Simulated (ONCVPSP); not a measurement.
Which change was made? (Np, ONCV)

| Quantity | Value |
| --- | --- |
| Element | Np |
| Generator | ONCVPSP 4.0.1 |
| Type | optimised norm-conserving Vanderbilt (ONCV) |
| Functional | Wu-Cohen |
| Relativity | fully relativistic |
| Frozen core | [Xe] 4f14 5d10 |
| Valence charge | 15 |
| Reference configuration | 5f4 6s2 6p6 6d1 7s2 |
| Partial waves | 6s+7s: rc 2.65 bohr, ncon 4, nbas 9, qcut 4.9 1/bohr, 2 projectors; 6p: rc 2.45 bohr, ncon 4, nbas 7, qcut 4.7 1/bohr, 3 projectors, debl 1.4 Ha; 6d: rc 3.20 bohr, ncon 4, nbas 8, qcut 4.1 1/bohr, 1 projector; 5f: rc 1.50 bohr, ncon 3, nbas 8, qcut 9.8 1/bohr, 2 projectors, debl 1.6 Ha |
| Local potential | polynomial inside 1.30 bohr (lpopt 1, dvloc0 3 Ha) |
| Core correction | Teter function, fcfact 2.5, rcfact 1.65 |

Open shells are filled in proportion to 2j + 1.

Cutoffs, loose and tight: the cutoffs (Ha) at which the residual kinetic energy of the hardest occupied pseudo-wave falls to 1 and 0.1 mHa per electron. They do not see the model core or the augmentation charge, which bear on the density cutoff. Test errors are all-electron minus pseudo excitation energies from the reference, over the configurations 5f4 6s2 6p6 6d1 7s1; 5f4 6s2 6p6 6d1 7s0; 5f4 6s2 6p6 6d0 7s0; 5f5 6s2 6p6 6d0 7s1; variants that change the core or the reference have their own tests. The largest error is taken over the tests solved by every variant that gives reliable tests at all, those not shown here included: 5f4 6s2 6p6 6d1 7s0; 5f4 6s2 6p6 6d1 7s1; 5f5 6s2 6p6 6d0 7s1.

The base gives: outcome: generated; cutoff, loose: 41 Ha; cutoff, tight: 45 Ha; bound ghosts: none; GHOST(+) flags above zero: s, p3/2, p1/2; largest test error (meV): +11.

Question: After one change the result is: outcome: generated; cutoff, loose: 33 Ha; cutoff, tight: 37 Ha; bound ghosts: none; GHOST(+) flags above zero: s, p3/2, p1/2; largest test error (meV): +49. Which change was it?
A. f: rc 2.08
B. f: rc 1.18; local potential polynomial inside 1.18 bohr (lpopt 1, dvloc0 3 Ha)
C. f: rc 1.08; local potential polynomial inside 1.08 bohr (lpopt 1, dvloc0 3 Ha)

Answer: A. The others give: f: rc 1.08; local potential polynomial inside 1.08 bohr (lpopt 1, dvloc0 3 Ha) → outcome: generated; cutoff, loose: 109 Ha; cutoff, tight: 280 Ha; bound ghosts: s; GHOST(+) flags above zero: p3/2, d5/2, p1/2, d3/2; largest test error (meV): -4.1 | f: rc 1.18; local potential polynomial inside 1.18 bohr (lpopt 1, dvloc0 3 Ha) → outcome: generated; cutoff, loose: 54 Ha; cutoff, tight: 207 Ha; bound ghosts: s; GHOST(+) flags above zero: p3/2, p1/2; largest test error (meV): +8.0.

Cost: 4 timed runs behind this took 12 to 13 s of wall time each, on one thread (processor not recorded).
